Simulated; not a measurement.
Geometry optimisation, DFT LDA, scalar-relativistic, plane waves, PAW.

Input file:

```yaml
crystal:
  lattice:
    - [5.727565, 0.0, 0.0]
    - [4.295674, 7.440325, 0.0]
    - [0.0, 0.0, 18.014806]
  atoms:
    - { symbol: Al, position: [0.0, 0.0, 0.0555099] }
    - { symbol: Al, position: [0.5, 0.0, 0.0555099] }
    - { symbol: Al, position: [0.0, 0.3333333, 0.0555099] }
    - { symbol: Al, position: [0.5, 0.3333333, 0.0555099] }
    - { symbol: Al, position: [0.0, 0.6666667, 0.0555099] }
    - { symbol: Al, position: [0.5, 0.6666667, 0.0555099] }
    - { symbol: Al, position: [0.1666667, 0.1111111, 0.1853069] }
    - { symbol: Al, position: [0.6666667, 0.1111111, 0.1853069] }
    - { symbol: Al, position: [0.1666667, 0.4444444, 0.1853069] }
    - { symbol: Al, position: [0.6666667, 0.4444444, 0.1853069] }
    - { symbol: Al, position: [0.1666667, 0.7777778, 0.1853069] }
    - { symbol: Al, position: [0.6666667, 0.7777778, 0.1853069] }
    - { symbol: Al, position: [-0.1666667, 0.2222222, 0.315104] }
    - { symbol: Al, position: [0.3333333, 0.2222222, 0.315104] }
    - { symbol: Al, position: [-0.1666667, 0.5555556, 0.315104] }
    - { symbol: Al, position: [0.3333333, 0.5555556, 0.315104] }
    - { symbol: Al, position: [-0.1666667, 0.8888889, 0.315104] }
    - { symbol: Al, position: [0.3333333, 0.8888889, 0.315104] }
    - { symbol: Al, position: [0.0, 0.0, 0.444901] }
    - { symbol: Al, position: [0.5, 0.0, 0.444901] }
    - { symbol: Al, position: [0.0, 0.3333333, 0.444901] }
    - { symbol: Al, position: [0.5, 0.3333333, 0.444901] }
    - { symbol: Al, position: [0.0, 0.6666667, 0.444901] }
    - { symbol: Al, position: [0.5, 0.6666667, 0.444901] }
    - { symbol: Co, position: [-0.0062799, 0.5166614, 0.5659126], spin: 1.0 }
magnetization:
  spin_polarized: true
basis:
  ecutwfc: 420.0
kpoints:
  mp_grid: { grid: [3, 2, 1] }
hamiltonian:
  xc: lda
scf:
  occupations: { method: gaussian, width: 0.15 }
  lower_state_search: "off"
relax:
  f_tol: 0.03
  max_steps: 60
  adjacent_minimum: "off"
  constraints: [{ sites: [0, 1, 2, 3, 4, 5] }]
```

Launched with:

```bash
$ dft run input.yaml --threads 2 --pin off --max-ram 5120MiB --backend cpu --events-out ev --progress --plain --runs-dir out
```

Q: Where does it end, and by what steps?

A: The run converged. The force dipped under the threshold on the way, but the program's further checks kept it going. Limits of this set-up: coarse k mesh, thin slab, slab without dipole correction, a typed lattice constant that wasn't relaxed here. After 10 steps the energy has fallen by 2.073 eV; Co25 moved furthest, 1.10 Å. Joined: Al22–Co25 (3.33 → 2.40 Å), Al24–Co25 (3.28 → 2.34 Å).

```json
{"step": "0", "energy less start (eV)": "0.0000", "largest force component (eV/Å)": "2.699", "accepted": "yes"}
{"step": "1", "energy less start (eV)": "-0.6027", "largest force component (eV/Å)": "2.426", "accepted": "yes"}
{"step": "2", "energy less start (eV)": "-1.0766", "largest force component (eV/Å)": "1.609", "accepted": "yes"}
{"step": "3", "energy less start (eV)": "-1.4444", "largest force component (eV/Å)": "0.580", "accepted": "yes"}
{"step": "4", "energy less start (eV)": "-1.8450", "largest force component (eV/Å)": "0.349", "accepted": "yes"}
{"step": "5", "energy less start (eV)": "-2.0179", "largest force component (eV/Å)": "0.267", "accepted": "yes"}
{"step": "6", "energy less start (eV)": "-2.0603", "largest force component (eV/Å)": "0.094", "accepted": "yes"}
{"step": "7", "energy less start (eV)": "-2.0638", "largest force component (eV/Å)": "0.075", "accepted": "yes"}
{"step": "8", "energy less start (eV)": "-2.0708", "largest force component (eV/Å)": "0.023", "accepted": "yes"}
{"step": "9", "energy less start (eV)": "-2.0719", "largest force component (eV/Å)": "0.012", "accepted": "yes"}
{"step": "10", "energy less start (eV)": "-2.0727", "largest force component (eV/Å)": "0.011", "accepted": "yes"}
```

```xyz
25
Lattice="5.7276 0.0000 0.0000 4.2957 7.4403 0.0000 0.0000 0.0000 18.0148" Properties=species:S:1:pos:R:3
Al 0.000 0.000 1.000
Al 2.864 0.000 1.000
Al 1.432 2.480 1.000
Al 4.296 2.480 1.000
Al 2.864 4.960 1.000
Al 5.728 4.960 1.000
Al 1.432 0.836 3.298
Al 4.276 0.838 3.249
Al 2.858 3.325 3.286
Al 5.720 3.313 3.282
Al 4.300 5.772 3.302
Al 7.161 5.796 3.275
Al -0.055 1.646 5.516
Al 2.857 1.697 5.637
Al 1.447 4.134 5.611
Al 4.350 4.089 5.683
Al 2.870 6.648 5.512
Al 5.755 6.589 5.585
Al 0.021 0.004 7.808
Al 2.843 0.098 7.878
Al 1.001 2.376 7.849
Al 3.759 2.698 8.314
Al 3.002 5.236 7.798
Al 5.835 5.010 8.041
Co 1.863 3.922 9.141
```

Whether the end is a true minimum wasn't checked by a vibrational analysis.

Run time: 3.7 min on 2 threads of AMD EPYC 7R43 64-Core Processor (Zen 3), on a shared host, peak memory 1.1 GiB.
